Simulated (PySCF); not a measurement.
## H5AlNSi, SMILES `[AlH2][N+][SiH3]` (charge 1, multiplicity 3)

The numbers are results of B3LYP-D3(BJ)/def2-TZVP in PySCF, not measurements.

```yaml
highest_occupied_spin_orbital: -13.71 eV
total_energy: -589.4108 Ha
cost: roughly 100 core-seconds
```

Bonds (Å): Al1–N2 1.924, Al1–H4 1.558, Al1–H5 1.558, N2–Si3 1.787, Si3–H6 1.481, Si3–H7 1.476, Si3–H8 1.478. Bond angles (°): N2–Al1–H4 109.1, N2–Al1–H5 109.3, H4–Al1–H5 141.6, Al1–N2–Si3 178.9, N2–Si3–H6 102.3, N2–Si3–H7 104.5, N2–Si3–H8 103.6, H6–Si3–H7 114.7, H6–Si3–H8 114.4, H7–Si3–H8 115.2.
Charge +1, spin multiplicity 3.
